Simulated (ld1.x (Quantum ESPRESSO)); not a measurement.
## Pa (Z = 91), TM: configuration errors across variants

protactinium (Pa), norm-conserving Troullier–Martins (Kleinman–Bylander form), made with ld1.x (Quantum ESPRESSO) 7.5 (LDA (PZ), scalar-relativistic). Core [Xe] 4f14 5d10, reference 5f2 6s2 6p6 6d1 7s2 7p0. Waves: 6s (bound): rc 2.25 bohr; 6d (bound): rc 3.10 bohr; 5f (bound): rc 1.50 bohr; 6p (bound): rc 2.35 bohr. Local part: the p channel. Core correction: none.

Occupied shells without a wave of their own: 7s. They enter only through the test configuration that unscreens the potential.

All-electron excitation energies from the reference (eV): (1) 5f2 6s2 6p6 6d1 7s1 7p0 6.806; (2) 5f2 6s2 6p6 6d1 7s0 7p0 18.923; (3) 5f2 6s2 6p6 6d0 7s0 7p0 37.015; (4) 5f3 6s2 6p6 6d1 7s0 7p0 8.953; (5) 5f2 6s2 6p5 6d1 7s2 7p0 26.834; (6) 5f2 6s2 6p6 6d2 7s0 7p0 8.273; (7) 5f2 6s2 6p6 6d1 7s2 7p0 spin -0.681; (8) 5f2 6s2 6p6 6d1 7s1 7p0 spin 5.643.

Spin tests fill each open shell by Hund’s rule, majority spin first.

For the base: The 7s level has no wave, so the channel is fitted at the deeper level alone: the likely source of the large errors.

Tests that are not counted but printed errors over 1 eV. “base”: 5f2 6s2 6p6 6d1 7s1 7p1 (solver errors, printed error -2.7 eV). “wave 6s (bound): rc 2.25 bohr becomes 6s (bound): rc 1.52 bohr”: 5f2 6s2 6p6 6d1 7s1 7p1 (solver errors, printed error -2.4 eV). “wave 6s (bound): rc 2.25 bohr becomes 6s (bound): rc 1.74 bohr”: 5f2 6s2 6p6 6d1 7s1 7p1 (solver errors, printed error -2.4 eV). “wave 6s (bound): rc 2.25 bohr becomes 6s (bound): rc 1.90 bohr”: 5f2 6s2 6p6 6d1 7s1 7p1 (solver errors, printed error -2.5 eV). “wave 6s (bound): rc 2.25 bohr becomes 6s (bound): rc 2.22 bohr”: 5f2 6s2 6p6 6d1 7s1 7p1 (solver errors, printed error -2.7 eV).

2 further variants failed, have other tests or too few solved ones, and are left out.

The file “base” misses its own reference levels by 0.7 eV. The file “wave 6s (bound): rc 2.25 bohr becomes 6s (bound): rc 1.52 bohr” misses its own reference levels by 0.5 eV. The file “wave 6s (bound): rc 2.25 bohr becomes 6s (bound): rc 1.74 bohr” misses its own reference levels by 0.5 eV. The file “wave 6s (bound): rc 2.25 bohr becomes 6s (bound): rc 1.90 bohr” misses its own reference levels by 0.6 eV. The file “wave 6s (bound): rc 2.25 bohr becomes 6s (bound): rc 2.22 bohr” misses its own reference levels by 0.7 eV. The file “wave 6s (bound): rc 2.25 bohr becomes 6s (bound): rc 2.48 bohr” misses its own reference levels by 0.9 eV. The file “wave 6s (bound): rc 2.25 bohr becomes 6s (bound): rc 2.66 bohr” misses its own reference levels by 1.1 eV.

Errors AE − PS in meV (a dash: test not solved or not reliable):

```tsv
change	(1)	(2)	(3)	(4)	(5)	(6)	(7)	(8)	bound ghosts
base	-956	-2447	-3255	-1390	+8.7	-1804	+573	-202	none
wave 6s (bound): rc 2.25 bohr becomes 6s (bound): rc 1.52 bohr	-636	-1646	-2228	-894	+32	-1187	+604	+129	none
wave 6s (bound): rc 2.25 bohr becomes 6s (bound): rc 1.74 bohr	-679	-1753	-2365	-962	+27	-1269	+600	+83	none
wave 6s (bound): rc 2.25 bohr becomes 6s (bound): rc 1.90 bohr	-736	-1895	-2548	-1051	+21	-1379	+594	+24	none
wave 6s (bound): rc 2.25 bohr becomes 6s (bound): rc 2.22 bohr	-916	-2346	-3125	-1328	+10	-1726	+577	-161	none
wave 6s (bound): rc 2.25 bohr becomes 6s (bound): rc 2.48 bohr	-1156	-2952	-3904	-1699	+1.9	-2193	+561	-400	none
wave 6s (bound): rc 2.25 bohr becomes 6s (bound): rc 2.66 bohr	-1354	-3456	-4549	-2006	-3.5	-2580	+552	-592	none
```

(1) Give the same row for: wave 6s (bound): rc 2.25 bohr becomes 6s (bound): rc 2.86 bohr.

Answers

(1) -1510, -3854, -5060, -2251, -7.5, -2888, –, -741; bound ghosts: none. Not counted: 5f2 6s2 6p6 6d1 7s1 7p1 (solver errors, printed error -3.3 eV); 5f2 6s2 6p6 6d1 7s2 7p0 (spin-polarised) (solver errors, printed error -1059 eV).

Timing: 8 timed runs behind this took 2.8 to 4.2 s of wall time each (median 2.8 s), on one thread (processor not recorded).
